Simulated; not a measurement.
The numbers below are computed, except where a source is named.
All-electron atom: a nucleus of charge 100.4 with 100 electrons in [Rn] 5f12 7s2.

Code: a radial shooting solver on a logarithmic mesh with Libxc functionals. Model: scalar-relativistic Kohn-Sham, LDA (Slater exchange, Perdew-Wang correlation), spin-polarised, spherical densities, finite nucleus; open shells are filled with parallel spins first (spin-orbit coupling, left out, can overturn this in heavy ions); Fermi nuclear charge, rms radius 5.89 fm (estimated from 0.836 A^(1/3) + 0.57 fm).

Energy parts (hartree):
total: -35040.0945
kinetic: 42890.7167
electron-nucleus: -90265.2176
Hartree: 12872.2214
exchange-correlation: -537.8150

Orbitals (lengths in bohr, moments of r in powers of bohr):
orbital  occ.  eigenvalue (hartree)       <r^4>   <1/r>      <r^2>
1s down     1             -5288.676   1.214e-07   144.8  0.0002027
1s up       1             -5288.676   1.214e-07   144.8  0.0002027
2s up       1             -1023.853  0.00001586   34.20   0.002991
2s down     1             -1023.853  0.00001586   34.20   0.002991
2p up       3             -821.9384  0.00001594   27.05   0.002817
2p down     3             -821.9377  0.00001594   27.05   0.002817
3s up       1             -265.6206   0.0005580   12.49    0.01921
3s down     1             -265.6102   0.0005580   12.49    0.01921
3p up       3             -210.6701   0.0007165   10.51    0.02140
3p down     3             -210.6591   0.0007164   10.51    0.02140
3d up       5             -169.1885   0.0005607   9.640    0.01797
3d down     5             -169.1795   0.0005607   9.640    0.01797
4s up       1             -71.03906     0.01080   5.477    0.08704
4s down     1             -71.03134     0.01080   5.477    0.08704
4p up       3             -53.15147     0.01577   4.693     0.1043
4p down     3             -53.14429     0.01576   4.693     0.1043
4d up       5             -37.35951     0.01933   4.232     0.1127
4d down     5             -37.35158     0.01932   4.233     0.1127
4f up       7             -21.41804     0.01952   3.894     0.1063
4f down     7             -21.40708     0.01950   3.895     0.1063
5s up       1             -16.49413      0.1742   2.543     0.3533
5s down     1             -16.46239      0.1738   2.545     0.3530
5p up       3             -10.72866      0.2977   2.156     0.4577
5p down     3             -10.68996      0.2971   2.157     0.4572
5d up       5              -5.30422      0.5724   1.810     0.6172
5d down     5              -5.26096      0.5723   1.812     0.6168
6s up       1              -2.42627       4.230   1.076      1.710
6s down     1              -2.39027       4.286   1.072      1.720
6p up       3              -1.10019       12.26  0.8190      2.824
6p down     3              -1.07534       12.60  0.8137      2.859
5f up       7              -0.39382       4.881   1.241      1.452
5f down     5              -0.35378       5.333   1.233      1.492
7s up       1              -0.25619       303.3  0.3541      14.00
7s down     1              -0.25281       312.3  0.3512      14.21

The highest occupied level is 7s down at -6.879 eV. Summed over all electrons, <r^2> = 79.72 bohr^2, which gives a Langevin (diamagnetic) susceptibility term of -63.1 x 10^-6 cm^3/mol. Spin moment in Bohr magnetons: 2. The spin density at the nucleus is -0.41 e/bohr^3 (1s 0.01, 2s -2.11, 3s -8.79, 4s 6.19, 5s -29.24, 6s 26.79, 7s 6.74). The density falls to 0.001 e/bohr^3 at r = 4.83 bohr. The electron density at the nucleus is 1.412e+07 e/bohr^3 (large components only).

Timing: the calculation behind this took 0.34 s of wall time on one thread (processor not recorded).
